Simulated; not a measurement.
Values are calculated unless marked as measured or tabulated.
Pu IV, configuration [Rn] 5f3 6d1 7s1 (not the ground configuration).

Code: a radial shooting solver on a logarithmic mesh with Libxc functionals. Model: Dirac Kohn-Sham, PBE, spin-unpolarised, spherical densities, point nucleus; open shells fill j = l - 1/2 first.

Energy parts (hartree):
total: -29690.0438
kinetic: 36900.3188
electron-nucleus: -77002.8934
Hartree: 10909.4564
exchange-correlation: -496.9255

Orbitals (lengths in bohr, moments of r in powers of bohr; r(90%) holds 90 % of the orbital's charge):
orbital  occ.  eigenvalue (hartree)      <r>  r(90%)       <r^4>  small-component weight
1s1/2       2             -4488.643  0.01320  0.0245   1.739e-07                1.34e-01
2s1/2       2             -846.2721  0.05462  0.0866  0.00002336                3.18e-02
2p1/2       2             -816.3419  0.04412  0.0749  0.00001330                3.19e-02
2p3/2       4             -659.6105  0.05464  0.0889  0.00002606                2.67e-02
3s1/2       2             -216.1732   0.1424   0.210   0.0008304                1.09e-02
3p1/2       2             -202.6274   0.1336   0.202   0.0007025                1.09e-02
3p3/2       4             -166.3060   0.1525   0.229    0.001146                9.36e-03
3d3/2       4             -145.1561   0.1313   0.204   0.0007214                9.25e-03
3d5/2       6             -137.8835   0.1369   0.211   0.0008288                8.88e-03
4s1/2       2             -56.83579   0.3089   0.442     0.01667                4.00e-03
4p1/2       2             -50.70509   0.3069   0.445     0.01690                3.90e-03
4p3/2       4             -41.13010   0.3439   0.497     0.02630                3.31e-03
4d3/2       4             -31.45992   0.3398   0.503     0.02725                3.10e-03
4d5/2       6             -29.71265   0.3507   0.518     0.03074                2.96e-03
4f5/2       6             -16.99477   0.3378   0.522     0.03153                2.62e-03
4f7/2       8             -16.53074   0.3432   0.530     0.03342                2.56e-03
5s1/2       2             -13.82699   0.6389   0.901      0.2912                1.32e-03
5p1/2       2             -11.40850   0.6628   0.942      0.3460                1.22e-03
5p3/2       4              -9.07195   0.7409    1.05      0.5397                1.02e-03
5d3/2       4              -5.53429   0.8211    1.19      0.8743                8.22e-04
5d5/2       6              -5.18240   0.8478    1.23      0.9948                7.78e-04
6s1/2       2              -3.06738    1.370    1.93       6.171                3.45e-04
6p1/2       2              -2.32476    1.506    2.15       9.275                2.85e-04
6p3/2       4              -1.89210    1.707    2.43       15.29                2.24e-04
5f5/2       3              -1.41069    1.191    1.86       5.233                4.11e-04
5f7/2       0              -1.36291    1.215    1.90       5.703                3.96e-04
6d3/2       1              -1.01145    2.247    3.28       49.56                1.28e-04
6d5/2       0              -0.96939    2.326    3.40       56.77                1.20e-04
7s1/2       1              -0.92630    3.032    4.26       144.2                7.87e-05

The highest occupied level is 7s1/2 at -25.206 eV. The configuration is held as typed, so some empty levels lie below it. Summed over all electrons, <r^2> = 60.22 bohr^2, which gives a Langevin (diamagnetic) susceptibility term of -47.7 x 10^-6 cm^3/mol. The density falls to 0.001 e/bohr^3 at r = 4.18 bohr.

Time and hardware: the calculation behind this needed 0.18 s (wall time) on one thread (processor not recorded).
